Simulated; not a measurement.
Input:

Input:
```yaml
crystal:
  periodic: [false, false, false]
  atoms:
    - {symbol: C, position_ang: [1.28034927, -0.07031094, 0.04308996]}
    - {symbol: C, position_ang: [-0.19910153, -0.16181197, 0.15705470]}
    - {symbol: C, position_ang: [-1.26665384, 0.49463246, 0.51262966]}
    - {symbol: C, position_ang: [-1.53367897, -0.86657443, -0.20676381]}
    - {symbol: H, position_ang: [1.76743775, -0.92873517, 0.52441735]}
    - {symbol: H, position_ang: [1.58431447, -0.07591197, -1.01136302]}
    - {symbol: H, position_ang: [1.68060234, 0.84597366, 0.50519757]}
    - {symbol: H, position_ang: [-1.59099560, 1.46374770, 0.88228621]}
    - {symbol: H, position_ang: [-1.74859064, -0.61036906, -1.37524804]}
basis:
  gaussian:
    orbitals: def2-TZVP
hamiltonian:
  xc: b3lyp
  dispersion: d3bj
total_charge: -1
relax: {f_tol: 0.002, max_steps: 150}
```

Predict the final energy.

-155.32549 Eh (B3LYP-D3(BJ)/def2-TZVP). The basis has 154 functions. The run takes about 60 core-seconds (a rough figure).
